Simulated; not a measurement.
All-electron atom: neutral plutonium in [Xe] 4f14 5d10 5f7 6s1 6p6 7s2 (not the ground configuration). All-electron calculation, scalar-relativistic Kohn-Sham, exchange-only B88, spin-polarised, spherical densities, point nucleus; open shells are filled with parallel spins first (spin-orbit coupling, left out, can overturn this in heavy ions). Program: a radial shooting solver on a logarithmic mesh with Libxc functionals.

X-ray form factor f0, the Fourier transform of the density (f0(0) = 94):

sin(theta)/lambda (1/angstrom)  f0 (electrons)
0.05                                    92.294
0.1                                     88.402
0.15                                    83.864
0.2                                     79.220
0.25                                    74.672
0.3                                     70.378
0.4                                     62.833
0.5                                     56.578
0.6                                     51.284
0.8                                     42.783
1                                       36.371
1.25                                    30.187
1.5                                     25.207
2                                       18.202

Run time: the calculation behind this took 0.38 s (wall time) on one thread (processor not recorded).
